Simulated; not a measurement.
Tc, configuration [Kr] 4d5 5s2.

All-electron calculation, non-relativistic Kohn-Sham, LDA (Slater exchange, Perdew-Wang correlation), spin-polarised, spherical densities, point nucleus; open shells are filled with parallel spins first (spin-orbit coupling, left out, can overturn this in heavy ions); relativity is left out, which matters for an element this heavy. Program: a radial shooting solver on a logarithmic mesh with Libxc functionals.

Energy parts (eV):
| part | energy |
|---|---|
| total | -114350.618 |
| kinetic | 114273.894 |
| electron-nucleus | -272265.923 |
| Hartree | 46955.132 |
| exchange-correlation | -3313.721 |

Orbitals (lengths in bohr, moments of r in powers of bohr; <r^-3> diverges for s and p1/2):
orbital  occ.  eigenvalue (eV)   <1/r>     <r^2>  <r^-3>      <r>
1s up       1        -20292.16   42.44  0.001685       -  0.03548
1s down     1        -20292.15   42.44  0.001685       -  0.03548
2s up       1        -2845.214   9.583   0.02819       -   0.1549
2s down     1        -2844.570   9.584   0.02819       -   0.1549
2p up       3        -2628.610   9.585   0.02141    2485   0.1326
2p down     3        -2628.117   9.586   0.02141    2486   0.1326
3s up       1        -493.2141   3.339    0.2100       -   0.4284
3s down     1        -492.7635   3.339    0.2098       -   0.4282
3p up       3        -409.0527   3.252    0.2073   414.8   0.4223
3p down     3        -408.5617   3.252    0.2070   414.9   0.4221
3d up       5        -253.9721   3.081    0.1908   62.19   0.3988
3d down     5        -253.3182   3.082    0.1903   62.20   0.3985
4s up       1         -70.4217   1.252     1.340       -    1.087
4s down     1         -67.3611   1.259     1.331       -    1.083
4p up       3         -45.7894   1.136     1.610   62.62    1.185
4p down     3         -42.6176   1.142     1.605   63.47    1.182
4d up       5          -8.4286  0.8064     3.410   5.000    1.673
4d down     0          -5.4457  0.7783     3.953   4.720    1.774
5s up       1          -5.4499  0.3914     12.32       -    3.280
5s down     1          -4.3446  0.3565     14.64       -    3.567

The highest occupied level is 5s down at -4.345 eV. The configuration is held as typed, so some empty levels lie below it. The electron density at the nucleus is 5.538e+04 e/bohr^3. Virial ratio -V/T = 2.00067.

The calculation behind this took 0.21 s (wall time) on one thread (processor not recorded).
